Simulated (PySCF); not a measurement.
Compound: C3H9BO.
Atom-mapped SMILES: `[BH2:1][O:2][CH:3]([CH3:4])[CH3:5]` (hydrogens: H6, H7 on B1; H8 on C3; H9, H10, H11 on C4; H12, H13, H14 on C5)

Level: wB97X-D/def2-SVPD in PySCF, non-relativistic, on one gas-phase PBE0-D3(BJ)/def2-SVP geometry that isn't relaxed in the solvent. The solvent is an IEF-PCM continuum (cavity from Bondi-type radii × 1.2), and excitations are vertical TDDFT with non-equilibrium linear response and a frozen core. Specific hydrogen bonds and non-electrostatic terms are outside this model.

Gas-phase singlets (H = HOMO, L = LUMO):

| state | E (eV) | λ (nm) | f | leading configuration |
| --- | --- | --- | --- | --- |
| S1 | 6.406 | 194 | 0.000 | H→L 96% |
| S2 | 8.115 | 153 | 0.001 | H-2→L 83% |
| S3 | 8.291 | 150 | 0.204 | H-1→L 92% |
| S4 | 8.555 | 145 | 0.053 | H→L+1 85% |
| S5 | 9.192 | 135 | 0.045 | H-1→L+1 84% |

Task: Give the list for cyclohexane (ε = 2.017), n² = 2.04.

Result: 
```tsv
state	E (eV)	λ (nm)	f	leading configuration	change by rank (eV)
S1	6.399	194	0.000	H→L 95%	-0.007
S2	8.059	154	0.001	H-2→L 82%	-0.056
S3	8.184	152	0.253	H-1→L 91%	-0.107
S4	8.567	145	0.070	H→L+1 86%	+0.012
S5	9.205	135	0.063	H-1→L+1 81%	+0.013
```

Task: How does the list change in chloroform (ε = 4.711)?

Result: 
| state | E (eV) | λ (nm) | f | leading configuration | change by rank (eV) |
| --- | --- | --- | --- | --- | --- |
| S1 | 6.414 | 193 | 0.000 | H→L 95% | +0.008 |
| S2 | 8.025 | 155 | 0.001 | H-2→L 82% | -0.090 |
| S3 | 8.151 | 152 | 0.253 | H-1→L 91% | -0.140 |
| S4 | 8.596 | 144 | 0.067 | H→L+1 87% | +0.041 |
| S5 | 9.220 | 134 | 0.066 | H-1→L+1 78% | +0.028 |

Task: How do the frontier levels move from gas to chloroform?

Result: 
| orbital | gas (eV) | solvent (eV) | change (eV) | Löwdin shares, gas | Löwdin shares, solvent |
| --- | --- | --- | --- | --- | --- |
| LUMO+2 | 2.77 | 2.88 | +0.11 | B1 29 %, C4 12 %, C5 12 %, H10 10 % | B1 20 %, C4 14 %, C5 14 %, H10 9 % |
| LUMO+1 | 2.15 | 2.20 | +0.05 | B1 49 %, C4 9 %, C5 9 %, H9 4 % | B1 60 %, C4 6 %, C5 6 %, H7 5 % |
| LUMO | 1.58 | 1.55 | -0.03 | B1 46 %, O2 25 %, H6 13 %, H7 11 % | B1 46 %, O2 25 %, H6 13 %, H7 11 % |
| HOMO | -10.41 | -10.48 | -0.07 | O2 33 %, B1 27 %, H6 16 %, H7 14 % | O2 34 %, B1 25 %, H6 16 %, H7 13 % |
| HOMO-1 | -11.07 | -11.00 | +0.07 | O2 40 %, C3 16 %, C5 14 %, C4 13 % | O2 36 %, C3 17 %, C5 15 %, C4 14 % |
| HOMO-2 | -11.34 | -11.22 | +0.12 | C3 24 %, H8 14 %, C4 12 %, C5 12 % | C3 24 %, H8 13 %, C4 12 %, C5 12 % |
| HOMO-3 | -12.34 | -12.17 | +0.17 | C5 23 %, C4 23 %, H13 12 %, O2 12 % | C5 23 %, C4 23 %, O2 13 %, H13 12 % |

The HOMO–LUMO gap goes from 11.99 to 12.02 eV.

The run took about 50 s of CPU time (one thread, shared machine). This is the whole response run at wB97X-D/def2-SVPD in chloroform, SCF included.

Conformer computed: `[BH2:1][O:2][CH:3]([CH3:4])[CH3:5]`: B1–O2–C3–C4 -119°.
